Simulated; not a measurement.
```yaml
crystal:
  periodic: [false, false, false]
  atoms:
    - {symbol: Ga, position_ang: [0.002095, -0.004678, -1.761013]}
    - {symbol: Sb, position_ang: [-0.012448, -0.008903, 0.983863]}
    - {symbol: C, position_ang: [1.098031, 1.450079, 1.986198]}
    - {symbol: C, position_ang: [-1.813728, 0.233101, 2.015656]}
    - {symbol: C, position_ang: [0.696513, -1.679486, 2.020286]}
    - {symbol: H, position_ang: [1.011003, 1.329299, 3.038663]}
    - {symbol: H, position_ang: [0.740889, 2.410413, 1.704802]}
    - {symbol: H, position_ang: [2.117313, 1.365805, 1.698127]}
    - {symbol: H, position_ang: [-2.256697, 1.154221, 1.725311]}
    - {symbol: H, position_ang: [-2.471113, -0.560165, 1.755485]}
    - {symbol: H, position_ang: [-1.646382, 0.230266, 3.065415]}
    - {symbol: H, position_ang: [0.115716, -2.526784, 1.748528]}
    - {symbol: H, position_ang: [1.707534, -1.854459, 1.744158]}
    - {symbol: H, position_ang: [0.633532, -1.522786, 3.069799]}
    - {symbol: C, position_ang: [1.916088, 0.004352, -1.994822]}
    - {symbol: H, position_ang: [2.145458, -0.009301, -3.036859]}
    - {symbol: H, position_ang: [2.379877, -0.850929, -1.560899]}
    - {symbol: H, position_ang: [2.367637, 0.877025, -1.584018]}
    - {symbol: C, position_ang: [-0.953978, 1.650647, -2.012602]}
    - {symbol: H, position_ang: [-1.029844, 1.860983, -3.055974]}
    - {symbol: H, position_ang: [-0.454793, 2.477099, -1.562329]}
    - {symbol: H, position_ang: [-1.945554, 1.605432, -1.626810]}
    - {symbol: C, position_ang: [-0.945024, -1.660640, -2.035404]}
    - {symbol: H, position_ang: [-1.922812, -1.639766, -1.613281]}
    - {symbol: H, position_ang: [-0.421206, -2.494744, -1.630442]}
    - {symbol: H, position_ang: [-1.058108, -1.836073, -3.081859]}
basis:
  gaussian: {orbitals: STO-3G}
magnetization: {spin_polarized: true, initial_magnetization: 0}
hamiltonian: {xc: {name: wB97X}}
accuracy: high
scf: {omitted_lower_state_checks: [starts]}
output: {forces: true}
```

```sh
$ dft run in.yaml --threads 4 --pin off --events-out ev --progress --plain --max-ram 6963MiB
```

Shortened log:

```
Functional definition: wB97X
1917 factors; integrals over basis functions are off by at most 6.7e-9 eV
526 factors; integrals over basis functions are off by at most 1.1e-9 eV
mean field evaluation 1: about -227623.4960 eV, gradient 3.9e2 eV
mean field evaluation 2: about -227898.0898 eV, gradient 1.3e2 eV
mean field evaluation 4: about -228346.9649 eV, gradient 5.2e1 eV
mean field evaluation 8: about -228372.1056 eV, gradient 1.5e1 eV
mean field evaluation 16: about -228373.8796 eV, gradient 6.6e-2 eV
mean field evaluation 32: about -228373.8797 eV, gradient 8.1e-7 eV
mean field -228373.87973483 eV, -8392.5852828796 hartree, gradient 6.0e-8 eV, S^2 0.000000; 0 other end points of the search recorded, 0 dependent functions left out
reference -228373.87973140 eV, -8392.5852827536 hartree; 68, 68 occupied and 25, 25 virtual orbitals, 1917 factors
Total energy: -228373.87973140 eV, -8392.5852827536 hartree
Atom 0 at     0.002095    -0.004678    -1.761013 Å, force     0.000433     0.000325    -0.044556 eV/Å
Atom 1 at    -0.012448    -0.008903     0.983863 Å, force     0.006491     0.001169    -1.207548 eV/Å
Atom 2 at     1.098031     1.450079     1.986198 Å, force    -0.589731    -0.772387    -0.830961 eV/Å
Atom 3 at    -1.813728     0.233101     2.015656 Å, force     0.944324    -0.135755    -0.857925 eV/Å
Atom 4 at     0.696513    -1.679486     2.020286 Å, force    -0.376434     0.873270    -0.858997 eV/Å
Atom 5 at     1.011003     1.329299     3.038663 Å, force    -0.048620    -0.074438     1.327635 eV/Å
Atom 6 at     0.740889     2.410413     1.704802 Å, force    -0.297209     1.326172    -0.195705 eV/Å
Atom 7 at     2.117313     1.365805     1.698127 Å, force     1.356616     0.073463    -0.201275 eV/Å
Atom 8 at    -2.256697     1.154221     1.725311 Å, force    -0.747063     1.136466    -0.200538 eV/Å
Atom 9 at    -2.471113    -0.560165     1.755485 Å, force    -1.000444    -0.921561    -0.165796 eV/Å
Atom 10 at    -1.646382     0.230266     3.065415 Å, force     0.116084     0.009825     1.322013 eV/Å
Atom 11 at     0.115716    -2.526784     1.748528 Å, force    -0.611635    -1.215423    -0.176862 eV/Å
Atom 12 at     1.707534    -1.854459     1.744158 Å, force     1.297565    -0.406491    -0.185615 eV/Å
Atom 13 at     0.633532    -1.522786     3.069799 Å, force    -0.043317     0.109095     1.322080 eV/Å
Atom 14 at     1.916088     0.004352    -1.994822 Å, force    -3.549300    -0.036505     0.408231 eV/Å
Atom 15 at     2.145458    -0.009301    -3.036859 Å, force     0.380495    -0.005136    -1.098365 eV/Å
Atom 16 at     2.379877    -0.850929    -1.560899 Å, force     0.741215    -0.966447     0.505365 eV/Å
Atom 17 at     2.367637     0.877025    -1.584018 Å, force     0.739170     1.002012     0.480611 eV/Å
Atom 18 at    -0.953978     1.650647    -2.012602 Å, force     1.799156    -3.057747     0.444835 eV/Å
Atom 19 at    -1.029844     1.860983    -3.055974 Å, force    -0.158844     0.335328    -1.101735 eV/Å
Atom 20 at    -0.454793     2.477099    -1.562329 Å, force     0.453784     1.123199     0.521572 eV/Å
Atom 21 at    -1.945554     1.605432    -1.626810 Å, force    -1.250103     0.138495     0.449377 eV/Å
Atom 22 at    -0.945024    -1.660640    -2.035404 Å, force     1.748271     3.091281     0.495975 eV/Å
Atom 23 at    -1.922812    -1.639766    -1.613281 Å, force    -1.219328    -0.169158     0.485766 eV/Å
Atom 24 at    -0.421206    -2.494744    -1.630442 Å, force     0.489192    -1.152608     0.467782 eV/Å
Atom 25 at    -1.058108    -1.836073    -3.081859 Å, force    -0.180768    -0.306444    -1.105365 eV/Å
Dipole moment:    -0.007433    -0.002783     1.267986 e Å
Checks for a lower state left out: starts
```

It took 65 s on 4 threads of Arm Neoverse V2 on a shared host, peak host memory 2.1 GiB.
